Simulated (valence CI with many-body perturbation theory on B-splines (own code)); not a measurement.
## Ra⁷²⁺: electric-dipole lines

Method: configuration interaction combined with many-body perturbation theory (CI+MBPT): six valence electrons over a frozen Dirac-Fock core [Ne], radial functions for each j: 9 s, 9 p, 8 d, 6 f, 3 g, 1 h, with the one-electron correlation potential Σ1 (screened to all orders), the two-electron term Σ2, the three-electron term Σ3, Breit, model QED; selected single and double excitations, second order for the rest, scaled by the run's own slope (own B-spline code, finite nucleus).

The last digits are not significant, and no measured levels were compared; by estimate large intervals hold to a few tenths of a per cent, small ones and those within an open d or f shell to about a per cent. Among the levels kept, up to 1200 cm⁻¹ of a level comes from second order outside the variational space, and about a tenth of that is noise between levels of different J, which matters for small intervals.

Lines 101 to 148 of 148 in falling wavelength, among levels below 1342.9 eV, chosen from the strongest by gf and those to the six lowest levels. Wavelengths and rates use the calculated energies. Electric multipoles are in the length gauge with retardation, E1 and E2 with the static RPA response of the core. Weak lines are less certain than strong ones. Lines between different terms over intervals too small for the method are left out, as are lines whose strength nearly cancels. The highest levels of a list are the least certain.

Levels are named by their leading jj configuration (3d3/2^4 stands for four electrons in 3d with j = 3/2), which in mixed levels can hold well under half, so a name can repeat and another be missing. Letters in brackets count levels of one name in rising energy.

| λ vac (Å) | Upper | Lower | A (s⁻¹) | S (a.u.) with core polarisation | S without |
| --- | --- | --- | --- | --- | --- |
| 23.79 | (3s^2 3p1/2 3p3/2^2 3d5/2) J=3 [b] | (3s^2 3p1/2^2 3d3/2 3d5/2) J=2 | 2.54e+08 | 1.18e-05 | 1.20e-05 |
| 23.79 | (3s^2 3p1/2 3p3/2^3) J=2 | (3s^2 3p1/2^2 3p3/2 3d3/2) J=3 | 1.48e+07 | 4.92e-07 | 4.96e-07 |
| 23.78 | (3s^2 3p1/2 3p3/2^3) J=2 | (3s^2 3p1/2^2 3p3/2 3d3/2) J=1 | 2.07e+09 | 6.87e-05 | 6.95e-05 |
| 23.78 | (3s^2 3p1/2 3p3/2^3) J=1 | (3s^2 3p1/2^2 3p3/2 3d3/2) J=2 | 2.49e+06 | 4.97e-08 | 5.08e-08 |
| 23.60 | (3s^2 3p1/2^2 3p3/2 3d5/2) J=1 | (3s^2 3p1/2^2 3p3/2^2) J=2 | 1.02e+11 | 1.98e-03 | 2.00e-03 |
| 23.48 | (3s^2 3p1/2 3p3/2^2 3d5/2) J=1 [b] | (3s^2 3p1/2^2 3d3/2 3d5/2) J=2 | 3.46e+08 | 6.62e-06 | 6.71e-06 |
| 23.28 | (3s^2 3p1/2 3p3/2^3) J=2 | (3s^2 3p1/2^2 3p3/2 3d3/2) J=2 | 1.54e+09 | 4.78e-05 | 4.84e-05 |
| 23.15 | (3s^2 3p1/2 3p3/2^2 3d5/2) J=3 [c] | (3s^2 3p1/2^2 3d3/2 3d5/2) J=2 | 4.71e+08 | 2.02e-05 | 2.05e-05 |
| 23.07 | (3s^2 3p1/2 3p3/2^2 3d3/2) J=1 [c] | (3s^2 3p1/2^2 3d3/2^2) J=0 | 1.25e+09 | 2.27e-05 | 2.29e-05 |
| 22.58 | (3s^2 3p1/2 3p3/2^2 3d5/2) J=3 [c] | (3s^2 3p1/2^2 3d3/2 3d5/2) J=3 | 7.31e+08 | 2.91e-05 | 2.94e-05 |
| 22.57 | (3s^2 3p1/2 3p3/2^2 3d3/2) J=3 [b] | (3s^2 3p1/2^2 3d3/2^2) J=2 | 1.70e+09 | 6.74e-05 | 6.82e-05 |
| 22.12 | (3s^2 3p1/2 3p3/2^2 3d3/2) J=2 [c] | (3s^2 3p1/2^2 3d3/2^2) J=2 | 8.90e+08 | 2.38e-05 | 2.41e-05 |
| 18.03 | (3s^2 3p1/2^2 3d5/2^2) J=4 | (3s^2 3p1/2^2 3p3/2 3d3/2) J=3 | 2.86e+09 | 7.45e-05 | 7.53e-05 |
| 17.72 | (3s^2 3p1/2^2 3d5/2^2) J=2 | (3s^2 3p1/2^2 3p3/2 3d3/2) J=3 | 1.21e+09 | 1.66e-05 | 1.68e-05 |
| 17.72 | (3s^2 3p1/2^2 3d5/2^2) J=2 | (3s^2 3p1/2^2 3p3/2 3d3/2) J=1 | 3.40e+09 | 4.67e-05 | 4.72e-05 |
| 17.44 | (3s^2 3p1/2^2 3d5/2^2) J=2 | (3s^2 3p1/2^2 3p3/2 3d3/2) J=2 | 1.53e+09 | 2.01e-05 | 2.03e-05 |
| 16.93 | (3s^2 3p1/2^2 3d5/2^2) J=0 | (3s^2 3p1/2^2 3p3/2 3d3/2) J=1 | 2.68e+08 | 6.41e-07 | 6.50e-07 |
| 15.33 | (3s 3p1/2^2 3p3/2^2 3d3/2) J=2 | (3s^2 3p1/2^2 3p3/2 3d5/2) J=1 | 4.33e+08 | 3.85e-06 | 3.89e-06 |
| 14.66 | (3s 3p1/2^2 3p3/2^2 3d3/2) J=2 | (3s^2 3p1/2^2 3p3/2 3d5/2) J=2 | 7.68e+08 | 5.97e-06 | 6.03e-06 |
| 12.05 | (3s 3p1/2^2 3p3/2^2 3d3/2) J=2 | (3s^2 3p1/2^2 3p3/2 3d3/2) J=3 | 6.56e+09 | 2.84e-05 | 2.87e-05 |
| 12.05 | (3s 3p1/2^2 3p3/2^2 3d3/2) J=2 | (3s^2 3p1/2^2 3p3/2 3d3/2) J=1 | 8.36e+11 | 3.61e-03 | 3.65e-03 |
| 12.00 | (3s 3p1/2^2 3p3/2^2 3d3/2) J=1 | (3s^2 3p1/2^2 3p3/2 3d3/2) J=0 | 1.02e+12 | 2.60e-03 | 2.63e-03 |
| 12.00 | (3s 3p1/2^2 3p3/2^2 3d3/2) J=1 | (3s^2 3p1/2^2 3p3/2 3d3/2) J=1 | 7.27e+11 | 1.86e-03 | 1.88e-03 |
| 11.92 | (3s 3p1/2^2 3p3/2^2 3d3/2) J=2 | (3s^2 3p1/2^2 3p3/2 3d3/2) J=2 | 4.53e+11 | 1.89e-03 | 1.92e-03 |
| 11.87 | (3s 3p1/2^2 3p3/2^2 3d3/2) J=1 | (3s^2 3p1/2^2 3p3/2 3d3/2) J=2 | 2.77e+10 | 6.86e-05 | 6.94e-05 |
| 11.74 | (3s^2 3p1/2 3p3/2^2 3d3/2) J=1 [a] | (3s^2 3p1/2^2 3p3/2^2) J=0 | 9.26e+11 | 2.22e-03 | 2.25e-03 |
| 11.70 | (3s 3p1/2^2 3p3/2^3) J=2 | (3s^2 3p1/2^2 3p3/2^2) J=2 | 3.56e+12 | 1.41e-02 | 1.42e-02 |
| 11.50 | (3s^2 3p1/2 3p3/2^2 3d3/2) J=1 [b] | (3s^2 3p1/2^2 3p3/2^2) J=0 | 7.98e+11 | 1.80e-03 | 1.82e-03 |
| 11.47 | (3s^2 3p1/2 3p3/2^2 3d3/2) J=1 [a] | (3s^2 3p1/2^2 3p3/2^2) J=2 | 1.87e+12 | 4.17e-03 | 4.22e-03 |
| 11.30 | (3s^2 3p1/2 3p3/2^2 3d3/2) J=2 [a] | (3s^2 3p1/2^2 3p3/2^2) J=2 | 1.60e+09 | 5.71e-06 | 5.80e-06 |
| 11.24 | (3s^2 3p1/2 3p3/2^2 3d3/2) J=1 [b] | (3s^2 3p1/2^2 3p3/2^2) J=2 | 1.26e+12 | 2.65e-03 | 2.68e-03 |
| 11.20 | (3s^2 3p1/2 3p3/2^2 3d3/2) J=3 [a] | (3s^2 3p1/2^2 3p3/2^2) J=2 | 2.01e+11 | 9.79e-04 | 9.91e-04 |
| 10.94 | (3s^2 3p1/2 3p3/2^2 3d3/2) J=2 [b] | (3s^2 3p1/2^2 3p3/2^2) J=2 | 8.74e+11 | 2.82e-03 | 2.86e-03 |
| 10.82 | (3s^2 3p1/2 3p3/2^2 3d3/2) J=1 [c] | (3s^2 3p1/2^2 3p3/2^2) J=0 | 5.62e+11 | 1.05e-03 | 1.07e-03 |
| 10.77 | (3s^2 3p1/2 3p3/2^2 3d3/2) J=3 [b] | (3s^2 3p1/2^2 3p3/2^2) J=2 | 1.16e+13 | 5.03e-02 | 5.09e-02 |
| 10.68 | (3s^2 3p1/2 3p3/2^2 3d3/2) J=1 [d] | (3s^2 3p1/2^2 3p3/2^2) J=0 | 1.68e+13 | 3.02e-02 | 3.06e-02 |
| 10.67 | (3s^2 3p1/2 3p3/2^2 3d3/2) J=2 [c] | (3s^2 3p1/2^2 3p3/2^2) J=2 | 1.80e+13 | 5.40e-02 | 5.47e-02 |
| 10.59 | (3s^2 3p1/2 3p3/2^2 3d3/2) J=1 [c] | (3s^2 3p1/2^2 3p3/2^2) J=2 | 1.76e+13 | 3.10e-02 | 3.14e-02 |
| 10.45 | (3s^2 3p1/2 3p3/2^2 3d3/2) J=1 [d] | (3s^2 3p1/2^2 3p3/2^2) J=2 | 8.96e+12 | 1.51e-02 | 1.53e-02 |
| 9.745 | (3s^2 3p1/2 3p3/2^2 3d5/2) J=1 [a] | (3s^2 3p1/2^2 3p3/2^2) J=0 | 2.76e+10 | 3.78e-05 | 3.83e-05 |
| 9.716 | (3s^2 3p1/2 3p3/2^2 3d5/2) J=3 [a] | (3s^2 3p1/2^2 3p3/2^2) J=2 | 7.28e+09 | 2.31e-05 | 2.34e-05 |
| 9.558 | (3s^2 3p1/2 3p3/2^2 3d5/2) J=1 [a] | (3s^2 3p1/2^2 3p3/2^2) J=2 | 6.89e+08 | 8.91e-07 | 8.99e-07 |
| 9.473 | (3s^2 3p1/2 3p3/2^2 3d5/2) J=1 [b] | (3s^2 3p1/2^2 3p3/2^2) J=0 | 8.40e+09 | 1.06e-05 | 1.07e-05 |
| 9.403 | (3s^2 3p1/2 3p3/2^2 3d5/2) J=2 [a] | (3s^2 3p1/2^2 3p3/2^2) J=2 | 4.07e+08 | 8.35e-07 | 8.49e-07 |
| 9.345 | (3s^2 3p1/2 3p3/2^2 3d5/2) J=3 [b] | (3s^2 3p1/2^2 3p3/2^2) J=2 | 3.24e+07 | 9.14e-08 | 9.15e-08 |
| 9.316 | (3s^2 3p1/2 3p3/2^2 3d5/2) J=2 [b] | (3s^2 3p1/2^2 3p3/2^2) J=2 | 8.22e+09 | 1.64e-05 | 1.66e-05 |
| 9.296 | (3s^2 3p1/2 3p3/2^2 3d5/2) J=1 [b] | (3s^2 3p1/2^2 3p3/2^2) J=2 | 2.99e+11 | 3.55e-04 | 3.60e-04 |
| 9.245 | (3s^2 3p1/2 3p3/2^2 3d5/2) J=3 [c] | (3s^2 3p1/2^2 3p3/2^2) J=2 | 2.26e+10 | 6.16e-05 | 6.24e-05 |

Time and hardware: the calculation behind this needed 7.6 min (wall time) on one thread of Intel Xeon at 2.3 GHz. The host was shared with other jobs.
